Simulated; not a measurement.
Reaction (redistribution): `C[N](C)[SnH2][OH]` + `BN(C)C` → `C[N](C)[SnH2][N](C)C` + `BO`

Computed with an electronic-structure code on PBE0-D4/def2-TZVP structures; ΔE is electronic, products minus reactants. CCSD(T)/CBS is the MP2 limit (def2-TZVPP, def2-QZVPP) plus CCSD(T) − MP2 in def2-TZVPP, frozen cores. This one scheme is used for every species. DFT in def2-TZVPP. B3LYP here is the variant with VWN-RPA as its local correlation; programs differ in this. def2 core potentials past Kr. For Sn outer-core shells are correlated without core-valence functions, which leaves a few kJ/mol of doubt a bond. Each species was taken in one conformer, which may not be the lowest.

`C[N](C)[SnH2][OH]`:

Cartesian coordinates in Å:
```
C -0.626 -0.714 -1.436
N -0.308 -0.043 -0.202
C -0.765 1.324 -0.167
Sn 1.356 -0.533 0.825
O 0.886 -0.167 2.698
H -0.191 -0.227 -2.325
H -1.714 -0.741 -1.586
H -0.275 -1.750 -1.418
H -0.325 1.952 -0.960
H -1.856 1.363 -0.292
H -0.534 1.785 0.797
H 1.613 -2.197 0.539
H 2.708 0.482 0.596
H 0.030 -0.534 2.931
```

`BN(C)C`:

```xyz
12

B    -0.968   -1.214    0.289
N    -0.120   -0.150    0.036
C     1.311   -0.290   -0.110
C    -0.574    1.214   -0.111
H    -2.143   -1.006    0.395
H    -0.504   -2.313    0.396
H     1.639    0.054   -1.097
H     1.595   -1.334    0.010
H     1.840    0.309    0.641
H    -0.311    1.609   -1.099
H    -1.655    1.258    0.009
H    -0.109    1.864    0.640
```

`C[N](C)[SnH2][N](C)C`:

```xyz
21

C    -1.599   -0.006    1.753
N    -0.158    0.015    1.769
C     0.382    1.234    2.312
Sn    0.851   -1.028    0.374
N     0.112   -0.469   -1.430
C     0.299   -1.319   -2.576
C     0.136    0.933   -1.760
H    -1.972   -0.962    1.377
H    -1.994    0.124    2.770
H    -2.039    0.789    1.128
H     0.064    1.364    3.356
H     1.475    1.213    2.306
H     0.061    2.136    1.764
H     2.501   -0.631    0.626
H     0.486   -2.691    0.488
H    -0.498   -1.147   -3.314
H     0.251   -2.374   -2.289
H     1.259   -1.157   -3.098
H     1.087    1.267   -2.208
H    -0.046    1.541   -0.869
H    -0.659    1.169   -2.481
```

`BO`:

Z-matrix (Å, degrees):
```
B
O 1 1.348
H 1 1.196 2 116.8
H 1 1.202 2 120.7 3 -180.0
H 2 0.961 1 113.5 3 180.0
```

| level | ΔE (kcal/mol) | difference from CCSD(T)/CBS |
| --- | --- | --- |
| r2SCAN-D4 | 13.0 | 1.4 |
| B3LYP-D4 | 11.8 | 0.2 |
| ωB97X-V | 11.8 | 0.2 |
| ωB97M-V | 11.9 | 0.3 |
| B2PLYP | 13.0 | 1.4 |
| PBE | 14.2 | 2.6 |
| r2SCAN | 13.6 | 2.0 |
| PBE0 | 13.5 | 1.9 |
| B3LYP | 14.1 | 2.5 |
| HF/def2-TZVPP | 12.0 | 0.4 |
| MP2/def2-TZVPP | 10.8 | -0.8 |
| SCS-MP2/def2-TZVPP | 11.3 | -0.3 |
| CCSD/def2-TZVPP | 11.3 | -0.3 |
| MP2/def2-QZVPP | 11.1 | -0.5 |
| SCS-MP2/def2-QZVPP | 11.6 | 0.0 |
| CCSD/CBS(def2) | 11.7 | 0.1 |
| CCSD(T)/CBS | 11.6 | 0 |

Largest T1 diagnostic among the species: 0.014.

The D4 term adds −2.3 kcal/mol with B3LYP and −1.4 kcal/mol with PBE0; it sums over pairs of atoms, weighted by their polarisabilities, and B3LYP, whose exchange is more repulsive, gets the larger term. In def2-TZVPP, CCSD(T) changes the Hartree–Fock value by −0.8 kcal/mol (the triples alone add −0.1 kcal/mol) and MP2 changes it by −1.2 kcal/mol. From PBE to PBE0 (25 % exact exchange), in def2-TZVPP and without D4, ΔE moves by −0.7 kcal/mol.

CCSD(T)/CBS has its own doubt, a few kJ/mol and more with outer-core shells, so smaller differences from it don't rank the levels.

Wall-clock times of runs on species here (5 to 21 atoms): PBE0-D4/def2-TZVPP single point (4 runs), 0.65 to 6 s each on 2 to 4 threads, plus one NVIDIA H100 GPU for 2 of the runs; B3LYP-D4/def2-TZVPP single point (4 runs), 0.85 to 9.5 s each on 2 to 4 threads, plus one NVIDIA H100 GPU for 2 of the runs; wB97X-V/def2-TZVPP single point (4 runs), 2.2 to 17 s each on 2 to 4 threads, plus one NVIDIA H100 GPU for 2 of the runs; wB97M-V/def2-TZVPP single point (4 runs), 2.7 to 23 s each on 2 to 4 threads, plus one NVIDIA H100 GPU for 2 of the runs; CCSD(T)/def2-QZVPP single point, 37 s on 2 threads; PBE0-D4/def2-TZVP vibrational analysis (2 runs), 13 s to 5 min each on 2 threads. The processor was AMD EPYC 7R13 (where recorded). Some hosts and some GPUs were shared, and the program was a development build.
